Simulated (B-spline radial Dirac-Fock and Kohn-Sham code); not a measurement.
# Ionisation cross sections of Ra⁺ by electron impact

System: Ra⁺, configuration [Rn] 7s1.

Model: the relativistic binary-encounter-Bethe (RBEB) model with Dirac-Fock orbital kinetic energies; direct ionisation only. Program: a radial atomic solver. For shells bound by less than 100 eV the term U + B of the denominator is divided by n when n is 3 or more, and by 2 for n = 1, 2 in singly charged ions. Excitation-autoionisation and multiple ionisation are left out; it is a semi-empirical estimate, least reliable for totals near the maximum.

Orbital inputs (open shells are filled statistically over j, and the NIST value is set on the highest orbital of the configuration average):

```tsv
subshell	N	B (eV)	source of B	U (eV)
1s	2	104653.4	Dirac-Fock −ε	152279.6
2s	2	19397.6	Dirac-Fock −ε	37405.2
2p1/2	2	18647.8	Dirac-Fock −ε	37209.9
2p3/2	4	15568.6	Dirac-Fock −ε	24881.1
3s	2	4894.8	Dirac-Fock −ε	11969.6
3p1/2	2	4556.1	Dirac-Fock −ε	11781.2
3p3/2	4	3847.3	Dirac-Fock −ε	8703.1
3d3/2	4	3306.6	Dirac-Fock −ε	8491.7
3d5/2	6	3160.8	Dirac-Fock −ε	7890.5
4s	2	1248.5	Dirac-Fock −ε	4017.6
4p1/2	2	1097.0	Dirac-Fock −ε	3859.0
4p3/2	4	914.2	Dirac-Fock −ε	2960.5
4d3/2	4	669.9	Dirac-Fock −ε	2709.2
4d5/2	6	635.6	Dirac-Fock −ε	2529.9
4f5/2	6	314.4	Dirac-Fock −ε	2141.1
4f7/2	8	306.0	Dirac-Fock −ε	2080.9
5s	2	277.6	Dirac-Fock −ε	1129.8
5p1/2	2	218.9	Dirac-Fock −ε	1018.7
5p3/2	4	178.8	Dirac-Fock −ε	783.2
5d3/2	4	90.23	Dirac-Fock −ε	588.1
5d5/2	6	84.39	Dirac-Fock −ε	544.3
6s	2	49.55	Dirac-Fock −ε	236.5
6p1/2	2	31.85	Dirac-Fock −ε	186.1
6p3/2	4	25.47	Dirac-Fock −ε	133.9
7s	1	10.15	NIST ionisation energy	32.10
```

Question: What cross sections does the model give, and where is the maximum?

Answer: On this grid the total peaks at 70 eV with 2.45 × 10⁻¹⁶ cm², about 6.9 times the lowest threshold.

```
T (eV)  total (b)  K shell (b)  L shell (b)  M shell (b)  N shell (b)  O shell (b)  P shell (b)  Q shell (b)
    15   8.29e+07            –            –            –            –            –            –     8.29e+07
    20   1.27e+08            –            –            –            –            –            –     1.27e+08
    30   1.72e+08            –            –            –            –            –     1.78e+07     1.55e+08
    40   2.12e+08            –            –            –            –            –     5.72e+07     1.55e+08
    50   2.32e+08            –            –            –            –            –     8.39e+07     1.48e+08
    70   2.45e+08            –            –            –            –            –     1.14e+08     1.31e+08
   100   2.40e+08            –            –            –            –     2.83e+06     1.27e+08     1.10e+08
   150   2.20e+08            –            –            –            –     1.09e+07     1.22e+08     8.65e+07
   200   1.99e+08            –            –            –            –     1.50e+07     1.12e+08     7.14e+07
   300   1.65e+08            –            –            –            –     1.81e+07     9.38e+07     5.35e+07
   500   1.24e+08            –            –            –       350000     1.81e+07     6.97e+07     3.62e+07
  1000   7.92e+07            –            –            –       892000     1.45e+07     4.32e+07     2.07e+07
  2000   4.82e+07            –            –            –     1.22e+06     9.97e+06     2.53e+07     1.16e+07
  3000   3.55e+07            –            –            –     1.25e+06     7.69e+06     1.83e+07     8.22e+06
  5000   2.38e+07            –            –         4620     1.14e+06     5.38e+06     1.20e+07     5.31e+06
 10000   1.37e+07            –            –        12200       858000     3.19e+06     6.73e+06     2.92e+06
 15000   9.89e+06            –            –        14100       687000     2.32e+06     4.80e+06     2.07e+06
 20000   7.84e+06            –         47.7        14300       577000     1.85e+06     3.78e+06     1.62e+06
 30000   5.67e+06            –          167        13600       444000     1.35e+06     2.71e+06     1.15e+06
 50000   3.82e+06            –          276        11700       316000       914000     1.81e+06       765000
100000   2.32e+06            –          327         8760       202000       560000     1.09e+06       459000
200000   1.54e+06         1.37          318         6610       138000       373000       720000       301000
300000   1.28e+06         2.33          309         5800       117000       312000       598000       249000
 1e+06     987000         5.13          320         5040        93100       242000       457000       189000
```

Values without a named source are computed, but for edge energies of neutral atoms, which are taken from tables.
